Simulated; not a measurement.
H4BN2, SMILES `N[B-]N` (charge -1, multiplicity 3).

Cartesian coordinates (Å):
SMILES: N[B-]N
```xyz
7

N     -1.2653    -0.1735     0.0771
B      0.0299    -0.4880    -0.3369
N      1.2688     0.1159    -0.1172
H     -2.0544    -0.7467    -0.1912
H     -1.5225     0.6126     0.6527
H      1.4264     0.9501     0.4259
H      2.1170    -0.2704    -0.5104
```
Charge -1, spin multiplicity 3.

Question: Give the CASSCF energy and the corrected energy for the program with frozen-core SC-NEVPT2@CASSCF(2e,2o)/aug-cc-pVTZ // PBE0-D3(BJ)/def2-TZVPD.

Answer: 
```json
{
 "CASSCF energy": "-135.9637 Ha",
 "corrected_energy": "-136.4840 Ha"
}
```
